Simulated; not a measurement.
Reactions of `P[SiH2][AlH][Cl]`.

Isolated molecules relaxed with PBE0-D4/def2-TZVP; ΔE leaves out vibrations. CCSD(T)/CBS is the MP2 limit (def2-TZVPP, def2-QZVPP) plus CCSD(T) − MP2 in def2-TZVPP, frozen cores. This one scheme is used for every species. DFT in def2-TZVPP. For Ga outer-core shells are correlated without core-valence functions, which leaves a few kJ/mol of doubt a bond. Scalar relativity is left out up to krypton. One conformer a species, not always the lowest.

```
                                                                       reaction  B2PLYP (kJ/mol)  PBE0-D4 (kJ/mol)
`P[SiH2][AlH][Cl]` + `[OH][AlH][SiH3]` → `[OH][AlH][SiH2]P` + `[SiH3][AlH][Cl]`                1                 1
               `P[SiH2][AlH][Cl]` + `CC(C)N` → `CC(C)[NH][AlH][Cl]` + `[SiH3]P`              -93               -74
                     `P[SiH2][AlH][Cl]` + CH₃NH₂ → `C[NH][AlH][Cl]` + `[SiH3]P`              -95               -75
          `P[SiH2][AlH][Cl]` + `O[SiH]1CN1` → `P[SiH]1CN1` + `O[SiH2][AlH][Cl]`               34                34
          `P[SiH2][AlH][Cl]` + `CCN[SiH3]` → `CCN([SiH3])P` + `[SiH3][AlH][Cl]`               37                44
                 `P[SiH2][AlH][Cl]` + `[GaH3]` → `P[SiH2][GaH2]` + `[AlH2][Cl]`              -10                -5
                `P[SiH2][AlH][Cl]` + `O[SiH3]` → `[SiH3]OP` + `[SiH3][AlH][Cl]`               32                49
      `P[SiH2][AlH][Cl]` + `C#C[SiH2]C#C` → `C#C[SiH2]P` + `C#C[SiH2][AlH][Cl]`                3                 4
                       `P[SiH2][AlH][Cl]` + `C#N` → `N#C[SiH2]P` + `[AlH2][Cl]`              -33               -16
              `P[SiH2][AlH][Cl]` + `CC[SiH3]` → `CC[SiH2]P` + `[SiH3][AlH][Cl]`                3                 3
```

(1) Give the CCSD(T)/CBS values in the same order. (Estimate.)

Largest T1 diagnostic: 0.014, for `[OH][AlH][SiH2]P`.

Answers

(1) The calculation gave: 1, -88, -89, 35, 36, -11, 39, 5, -26, 2 kJ/mol.

Wall times of runs on species here (3 to 15 atoms): PBE0-D4/def2-TZVPP single point (26 runs), 0.3 to 14 s each on 2 to 4 threads, plus one NVIDIA H100 GPU for 2 of the runs; PBE0-D4/def2-TZVP vibrational analysis (24 runs), 2.9 s to 5 min each on 2 to 4 threads. They ran on various AMD EPYC and Arm Neoverse processors (where recorded). Some hosts and some GPUs were shared, so the times are rough. The program was a development build.
